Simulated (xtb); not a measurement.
C6H13N2, charge -1, singlet, geometry from GFN2-xTB (a state made from the parent by changing its charge); xtb 6.7.1 with GFN2-xTB.

xtb was given this input:
```
$ xtb mol.xyz --gfn 2 --chrg -1 --etemp 1000 --json

# file mol.xyz
21

C      2.76223431    -0.40271592     0.32765510
C      1.46936417     0.40154621    -0.00781647
N      1.33319060     1.58300216    -0.20130324
N      0.37591117    -0.68518629    -0.08243453
C     -0.99701128    -0.23794214    -0.05375165
C     -1.21478666     0.67227941    -1.26352170
C     -1.32027801     0.56273240     1.22606954
C     -1.93163521    -1.46261756    -0.13204962
H      2.73107323    -0.78207938     1.35421029
H      3.62710688     0.25313712     0.22812393
H      2.87369900    -1.24958617    -0.35207147
H      0.53728627    -1.35386587     0.66846163
H     -2.20792034     1.12153472    -1.25154604
H     -0.42921295     1.43365436    -1.18845059
H     -1.07995329     0.11102370    -2.18585276
H     -2.34325817     0.94029435     1.21570473
H     -0.62069438     1.39532471     1.26224398
H     -1.18253712    -0.05744392     2.11372637
H     -1.68886069    -2.05588190    -1.01184483
H     -2.97321868    -1.14641250    -0.19592406
H     -1.81454586    -2.09410448     0.74987178
```

What the program printed (banner, timings and long lists left out):

```
   ID    Z sym.   atoms
    1    6 C      1, 2, 5-8
    2    7 N      3, 4
    3    1 H      9-21

           -------------------------------------------------
          |                Calculation Setup                |
           -------------------------------------------------

           -------------------------------------------------
          |                 G F N 2 - x T B                 |
           -------------------------------------------------

          ...................................................
          :                      SETUP                      :
          :.................................................:
          :  # basis functions                  45          :
          :  # atomic orbitals                  45          :
          :  # shells                           29          :
          :  # electrons                        48          :
          :  max. iterations                   250          :
          :  Hamiltonian                  GFN2-xTB          :
          :  restarted?                      false          :
          :  GBSA solvation                  false          :
          :  PC potential                    false          :
          :  electronic temp.         1000.0000000     K    :
          :  accuracy                    1.0000000          :
          :  -> integral cutoff          0.2500000E+02      :
          :  -> integral neglect         0.1000000E-07      :
          :  -> SCF convergence          0.1000000E-05 Eh   :
          :  -> wf. convergence          0.1000000E-03 e    :
          :  Broyden damping             0.4000000          :
          :  net charge                         -1          :
          :  unpaired electrons                  0          :
          ...................................................

 iter      E             dE          RMSdq      gap      omega  full diag
   1    -25.7248194 -0.257248E+02  0.319E+00    3.88       0.0  T
   2    -25.7935697 -0.687503E-01  0.179E+00    3.77       1.0  T
   3    -25.7946262 -0.105651E-02  0.910E-01    3.70       1.0  T
   4    -25.7939881  0.638131E-03  0.326E-01    3.42       1.0  T
   5    -25.7955894 -0.160131E-02  0.124E-01    3.53       1.0  T
   6    -25.7956618 -0.723844E-04  0.503E-02    3.51       1.0  T
   7    -25.7956661 -0.430321E-05  0.855E-03    3.52       2.6  T
   8    -25.7956667 -0.616736E-06  0.348E-03    3.52       6.3  T
[...]
         :: total energy             -25.442979073402 Eh    ::
[...]
     1   6 C    3.963 --    10 H    0.989    11 H    0.985     9 H    0.982
                             2 C    0.902
     2   6 C    3.937 --     3 N    2.201     1 C    0.902     4 N    0.810
     3   7 N    2.549 --     2 C    2.201     4 N    0.159
     4   7 N    3.054 --     5 C    1.024    12 H    0.964     2 C    0.810
                             3 N    0.159
     5   6 C    3.986 --     4 N    1.024     6 C    0.994     8 C    0.979
                             7 C    0.975
     6   6 C    3.986 --     5 C    0.994    15 H    0.988    13 H    0.988
                            14 H    0.948
     7   6 C    3.993 --    18 H    0.988    16 H    0.987    17 H    0.979
                             5 C    0.975
     8   6 C    3.994 --    19 H    0.988    20 H    0.988    21 H    0.987
                             5 C    0.979
     9   1 H    0.999 --     1 C    0.982
    10   1 H    0.999 --     1 C    0.989
    11   1 H    0.999 --     1 C    0.985
    12   1 H    0.994 --     4 N    0.964
    13   1 H    1.000 --     6 C    0.988
    14   1 H    0.991 --     6 C    0.948
    15   1 H    1.000 --     6 C    0.988
    16   1 H    1.000 --     7 C    0.987
    17   1 H    0.997 --     7 C    0.979
    18   1 H    1.000 --     7 C    0.988
    19   1 H    1.000 --     8 C    0.988
    20   1 H    1.000 --     8 C    0.988
    21   1 H    1.000 --     8 C    0.987
 ---------------------------------------------------------------------------

Topologies differ in total number of bonds
Writing topology from bond orders to xtbtopo.mol

molecular dipole:
                 x           y           z       tot (Debye)
 q only:       -1.847      -1.172       0.153
   full:       -1.873      -1.869       0.611       6.902
molecular quadrupole (traceless):
                xx          xy          yy          xz          yz          zz
 q only:       -6.928      -5.797      -0.420       0.201       0.761       7.348
  q+dip:       -4.323      -8.083      -3.053       1.176       0.334       7.375
   full:       -4.344      -8.077      -3.718       1.047       0.376       8.063

           -------------------------------------------------
          | TOTAL ENERGY              -25.442979073402 Eh   |
          | GRADIENT NORM               0.000051770944 Eh/α |
          | HOMO-LUMO GAP               3.520243313168 eV   |
           -------------------------------------------------

normal termination of xtb
```
